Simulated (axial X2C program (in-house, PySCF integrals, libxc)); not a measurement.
Results of a calculation; reference values are marked as such.
# ISgI⁺: input and output of an open-shell CI run

Program: an in-house all-electron X2C program for linear molecules (integrals from PySCF).

Input and command:
```json
{"zs": [53, 106, 53], "q": 1, "bas": ["dyall-v3z", "dyall-v3z", "dyall-v3z"], "r0": 2.76, "metal": 1, "shells": [[2, [0, 1, 2], 3], [0, [0], 0], [1, [1], 0]], "fix": 0, "emax": 3.2, "nroots": 4}
```
```bash
python soci.py task.json out
```

Keys: zs atomic numbers; q charge; bas basis sets; r0 starting distance in Å; metal index of the metal atom; shells open shells as [l, |m| values, electrons]; fix electron count of the first shell held; emax energy window in eV; nroots roots for each Ω.

Output at I–Sg–I held linear, both bonds 2.664 Å:

```
average of configuration d3 s0 p(π)0
basis functions 392  fitting functions 1991
iter      average energy  largest gradient
   1     -54868.214279962   3.93e+01
   2     -54869.629221303   3.53e+01
   3     -54871.163434226   2.90e+01
   4     -54872.193324671   2.21e+01
   5     -54873.192868731   9.57e+00
   6     -54873.489854117   1.01e+00
   7     -54873.509968379   1.94e-01
   8     -54873.516178154   2.54e-01
   9     -54873.518079498   9.81e-02
  10     -54873.518569997   3.00e-02
  11     -54873.518630328   1.25e-02
  12     -54873.518644981   4.58e-03
  13     -54873.518648054   3.64e-03
  14     -54873.518648459   4.99e-04
  15     -54873.518648530   4.65e-04
  16     -54873.518648538   8.82e-05
  17     -54873.518648540   3.20e-05
  18     -54873.518648540   1.57e-05
converged
CI levels
2*Omega        energy/Eh    cm-1   g(par)  dipole/D  leading shell counts
    1    -54873.65685453        0   1.908   12.796  {'3 0 0': 1.0}
    3    -54873.65384324      661   1.680   12.796  {'3 0 0': 0.999}
    3    -54873.64301637     3037   5.742   12.796  {'3 0 0': 1.0}
    3    -54873.62080382     7912   1.002   12.796  {'3 0 0': 1.0}
    5    -54873.62067706     7940   5.451   12.796  {'3 0 0': 0.999}
    1    -54873.61470212     9251   0.083   12.796  {'3 0 0': 0.999}
    5    -54873.60787441    10750   5.038   12.796  {'3 0 0': 1.0}
    1    -54873.60092289    12276   0.600   12.796  {'3 0 0': 1.0}
    1    -54873.59564403    13434   3.234   12.796  {'3 0 0': 1.0}
    7    -54873.59506395    13561   7.738   12.796  {'3 0 0': 1.0}
    3    -54873.59449359    13687   3.661   12.796  {'3 0 0': 1.0}
    9    -54873.59045407    14573  10.806   12.796  {'3 0 0': 1.0}
    7    -54873.57947852    16982   6.830   12.796  {'3 0 0': 1.0}
    5    -54873.57457400    18058   4.121   12.796  {'3 0 0': 1.0}
    5    -54873.57279006    18450   7.422   12.796  {'3 0 0': 1.0}
    9    -54873.55650280    22025  10.939   12.796  {'3 0 0': 1.0}
    7    -54873.54314437    24956   7.738   12.796  {'3 0 0': 1.0}
```

Dipoles in the output refer to the first atom as origin, so for this ion they depend on that choice.

Dynamic correlation is missing, so gaps between terms are too wide and other configurations may lie lower; the lowest level listed is that of this model, not necessarily the ground state. For d shells the ligand-field splittings (σ, π, δ) and their order can be off by a thousand cm⁻¹ or more. At most 4 roots were kept for each Ω > 0 (twice that for Ω = 0) within 3.2 eV of the lowest, so higher up levels can be missing between those listed; levels with Ω > 0 are doubly degenerate and listed once, Ω = 0 levels singly. Some active spinors are only partly of the character that their shell is named for, so the shell names and counts are nominal. States that fill the shells left empty in the average are placed too high. The molecule was held linear; bending was not examined.

Time and hardware: the calculation behind this (3 atoms in its input) took 14 s of wall time on one thread of Arm Neoverse V1. The host was shared, so the time is rough.
